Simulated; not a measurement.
`[AlH2][S][SnH3]` + `OC=S` → `[AlH2][O]C=S` + `[SH][SnH3]` at 600 K and 1 bar (ligand exchange at the Al–S bond).

Computed with an electronic-structure code on PBE0-D4/def2-TZVP structures; ΔE is electronic, products minus reactants. CCSD(T)/CBS adds triple-zeta CCSD(T) − MP2 to the extrapolated MP2 energy (def2 sets, frozen cores). This one scheme is used for every species. def2 core potentials past Kr. For Sn outer-core shells are correlated without core-valence functions, which leaves a few kJ/mol of doubt a bond. One conformer a species, not always the lowest.

```tsv
species	CCSD(T)/CBS energy (Eh)	H − E (kJ/mol)	S (J/(mol·K))
`[AlH2][S][SnH3]`	-856.85532	152.4	439.8
`OC=S`	-512.17609	112.4	302.2
`[AlH2][O]C=S`	-754.82851	138.8	392.9
`[SH][SnH3]`	-614.20548	117.8	361.0
```

H − E and S are ideal-gas, rigid-rotor, harmonic terms from PBE0-D4/def2-TZVP, for one conformer and one mirror image of each species. 1 Eh = 2625.50 kJ/mol, R = 8.31446 J/(mol·K).

Question: By hand: ΔE, ΔH, ΔS and ΔG.

Answer: ΔE = (-754.82851) + (-614.20548) − (-856.85532) − (-512.17609) = -0.00258 Eh = -6.8 kJ/mol. Δ(H − E) = 138.8 + 117.8 − 152.4 − 112.4 = -8.2, so ΔH = -15.0 kJ/mol. ΔS = 392.9 + 361.0 − 439.8 − 302.2 = 11.9 J/(mol·K). ΔG = -15.0 − 600 × (11.9)/1000 = -22.1 kJ/mol.

Question: By hand: the equilibrium constant, and the temperature at which ΔG would vanish if ΔH and ΔS stayed fixed.

Answer: log₁₀ K = −ΔG/(RT ln 10) = 1.9. ΔH and −TΔS have one sign here, so there is no such temperature.

TΔS isn't small against ΔH here. A doubt of 5 kJ/mol in ΔE shifts log₁₀ K by 0.4 here. Other conformers and mirror images would add mixing entropy, several J/(mol·K) or more a flexible species. Modes under 60 cm⁻¹, often nearly free rotors, make the harmonic entropy too high. These are equilibria of isolated gas molecules and say nothing of rates. Largest T1 diagnostic: 0.018 (customary marks: 0.02 for closed shells, 0.045 for open ones).

ΔS is within the doubt of such terms, so its sign, and with it that verdict, could turn.

Wall times of runs on species here (5 to 8 atoms): PBE0-D4/def2-TZVP relaxation (4 runs), 5.5 to 62 s each; PBE0-D4/def2-TZVP vibrational analysis (4 runs), 22 s to 2.3 min each. They ran on 2 threads of various AMD EPYC, Arm Neoverse and Intel Xeon processors (where recorded). Some hosts were shared, so the times are rough. The program was a development build.
